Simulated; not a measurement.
The gradient vanishes at this geometry of [SbBr3]+ (point group C3v).

```xyz
4

Sb     0.0091     0.0055     0.6383
Br     0.5446    -2.2097    -0.2004
Br     1.6341     1.5762    -0.2499
Br    -2.1878     0.6280    -0.1879
```
Charge +1, spin multiplicity 2.

Task: Minimum or saddle, according to PBE0/def2-TZVP with def2 ECPs, unrestricted?

Result: Minimum. Vibrational wavenumbers (cm⁻¹): 72, 72, 91, 244, 284, 284. No other multiplicity that converged ends lower. At this point <S²> = 0.76. Spin–orbit coupling is left out, which matters for heavy atoms.
